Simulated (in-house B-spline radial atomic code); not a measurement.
Successive ionisation energies of bohrium; each step leads to the configuration of the next row (after the last: [He] 2s2 2p1/2(2)). Dirac energy differences include first-order Breit, QED and recoil terms. NIST's values go from ground level to ground level; the uncertainty of those that are theory runs from under 0.1 % in few-electron ions to several per cent in heavy many-electron ones. Computed with an all-electron radial atomic-structure program (B-spline basis): Dirac-Hartree-Fock, jj configuration that fills j = l - 1/2 first, finite nuclei.

A number in brackets counts the electrons of a j subshell.

| ion | configuration | ionisation energy (eV) | tabulated value (eV) | tabulated kind | computed minus tabulated (eV) | highest orbital | largest mean radius (bohr) |
| --- | --- | --- | --- | --- | --- | --- | --- |
| Bh83+ | [Ar] 3d3/2(4) 3d5/2(2) | 11766.0 | 11780 | tabulated theory | -14 | 3d5/2 | 0.12368 |
| Bh84+ | [Ar] 3d3/2(4) 3d5/2(1) | 11978.1 | 11980 | tabulated theory | -2 | 3d5/2 | 0.12321 |
| Bh85+ | [Ar] 3d3/2(4) | 12611.1 | 12610 | tabulated theory | 1 | 3d3/2 | 0.12276 |
| Bh86+ | [Ar] 3d3/2(3) | ? | ? | tabulated theory | ? | ? | ? |
| Bh87+ | [Ar] 3d3/2(2) | 13063.1 | 13070 | tabulated theory | -7 | 3d3/2 | 0.12173 |
| Bh88+ | [Ar] 3d3/2(1) | ? | ? | tabulated theory | ? | ? | ? |
| Bh89+ | [Ne] 3s2 3p6 | ? | ? | tabulated theory | ? | ? | ? |
| Bh90+ | [Ne] 3s2 3p1/2(2) 3p3/2(3) | 14106.5 | 14100 | tabulated theory | 6 | 3p3/2 | 0.12027 |
| Bh91+ | [Ne] 3s2 3p1/2(2) 3p3/2(2) | 14302.8 | 14300 | tabulated theory | 3 | 3p3/2 | 0.11986 |
| Bh92+ | [Ne] 3s2 3p1/2(2) 3p3/2(1) | 14500.1 | 14500 | tabulated theory | 0 | 3p3/2 | 0.11945 |
| Bh93+ | [Ne] 3s2 3p1/2(2) | 17018.7 | 17000 | tabulated theory | 19 | 3p1/2 | 0.10917 |
| Bh94+ | [Ne] 3s2 3p1/2(1) | 17264.2 | 17300 | tabulated theory | -36 | 3p1/2 | 0.10886 |
| Bh95+ | [Ne] 3s2 | 17751.3 | 17700 | tabulated theory | 51 | 3s1/2 | 0.10854 |
| Bh96+ | [Ne] 3s1 | 17977.7 | 18000 | tabulated theory | -22 | 3s1/2 | 0.10821 |
| Bh97+ | [He] 2s2 2p6 | 35206.7 | 35200 | tabulated theory | 7 | 2p3/2 | 0.046126 |
| Bh98+ | [He] 2s2 2p1/2(2) 2p3/2(3) | 35733.4 | 35700 | tabulated theory | 33 | 2p3/2 | 0.045925 |
| Bh99+ | [He] 2s2 2p1/2(2) 2p3/2(2) | 36263.7 | 36300 | tabulated theory | -36 | 2p3/2 | 0.045725 |
| Bh100+ | [He] 2s2 2p1/2(2) 2p3/2(1) | 36797.7 | 36800 | tabulated theory | -2 | 2p3/2 | 0.045527 |

(1) Fill in the row of Bh86+.

(2) Fill in the row of Bh88+.

(3) Fill in the row of Bh89+.

(4) Where is the largest jump?

## Answers

(1) ionisation energy (eV): 12836.3; tabulated value (eV): 12830; computed minus tabulated (eV): 6; highest orbital: 3d3/2; largest mean radius (bohr): 0.12224.

(2) ionisation energy (eV): 13291.8; tabulated value (eV): 13300; computed minus tabulated (eV): -8; highest orbital: 3d3/2; largest mean radius (bohr): 0.12122.

(3) ionisation energy (eV): 13911.2; tabulated value (eV): 13900; computed minus tabulated (eV): 11; highest orbital: 3p3/2; largest mean radius (bohr): 0.12071.

(4) From Bh96+ to Bh97+, by a factor of 1.96 (17978 to 35207 eV); the highest orbital goes from 3s1/2 to 2p3/2.

Cost: 19 timed runs behind this took 0.11 to 0.44 s of wall time each (median 0.22 s), on one thread (processor not recorded).
